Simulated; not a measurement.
Reactions of C$_{2}$H$_{3}$AlCl$_{2}$ (`C=[CH][Al]([Cl])[Cl]`).

Gas-phase electronic energies from the program, PBE0-D4/def2-TZVP geometries. CBS: MP2 limit from def2 TZ/QZ plus the TZ coupled-cluster correction, frozen cores. This one scheme is used for every species. For Br, Se outer-core shells are correlated without core-valence functions, which leaves a few kJ/mol of doubt a bond. Scalar relativity is left out up to krypton. One conformer a species, not always the lowest.

```
                                                              reaction  CCSD/CBS(def2) (kJ/mol)
       `C=[CH][Al]([Cl])[Cl]` + NH₃ → `[NH2][Al]([Cl])[Cl]` + ethylene                      -82
         `C=[CH][Al]([Cl])[Cl]` + `COCO` → `C=COCOC` + `[Cl][AlH][Cl]`                       69
        `C=[CH][Al]([Cl])[Cl]` + HBr → `[Cl][Al]([Cl])[Br]` + ethylene                     -143
      `C=[CH][Al]([Cl])[Cl]` + H₂Se → `[Cl][Al]([Cl])[SeH]` + ethylene                     -107
`C=[CH][Al]([Cl])[Cl]` + propene → `C=C[CH2][Al]([Cl])[Cl]` + ethylene                       14
   `C=[CH][Al]([Cl])[Cl]` + `OC(F)F` → `C=CC(O)(F)F` + `[Cl][AlH][Cl]`                       33
       `C=[CH][Al]([Cl])[Cl]` + HCl → aluminium trichloride + ethylene                     -142
```

(1) Give the CCSD(T)/CBS values in the same order. (Best estimate.)

Largest T1 diagnostic: 0.012, for `C=COCOC`.

## Answers

(1) The calculation gave: -80, 69, -141, -106, 11, 33, -140 kJ/mol.

Wall-clock times of runs on species here (2 to 14 atoms): PBE0-D4/def2-TZVP relaxation (17 runs), 0.65 to 80 s each on 2 to 4 threads, plus one NVIDIA H100 GPU for one of the runs; PBE0-D4/def2-TZVP vibrational analysis (14 runs), 1.5 s to 5 min each on 2 to 4 threads. They ran on various AMD EPYC and Arm Neoverse processors (where recorded). Some hosts and some GPUs were shared, and the program was a development build.
